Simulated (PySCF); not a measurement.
Input for PySCF:
```python
from pyscf import gto, scf, cc

mol = gto.M(
    atom='''
C    -1.021466    0.467068    0.140557
S     0.490583   -0.307596   -0.060362
H    -1.878390   -0.165556    0.030067
H    -1.101559    1.518340   -0.043332
H     1.259417    0.766349    0.135711
''',
    basis='def2-sv(p)',
    charge=0,
    spin=1,
    verbose=3,
)

mf = scf.UHF(mol)
mf.kernel()

mycc = cc.CCSD(mf, frozen=7)
mycc.kernel()
print('E(CCSD) = %.10f' % mycc.e_tot)
```

### Question
What does this run give for the MP2 correlation energy, SCF-reference dipole moment, total energy?

### Answer

The MP2 correlation energy is -0.1890 Eh, the SCF-reference dipole moment is 1.18 D and the total energy comes out as -437.1399 Eh.

With `frozen=7`, the lowest valence orbital is frozen along with the six core orbitals of C and S, so both the MP2 correlation energy and the CCSD total energy leave out part of the valence correlation.

These values belong to the state on which the SCF converged, which isn't shown to be the lowest.
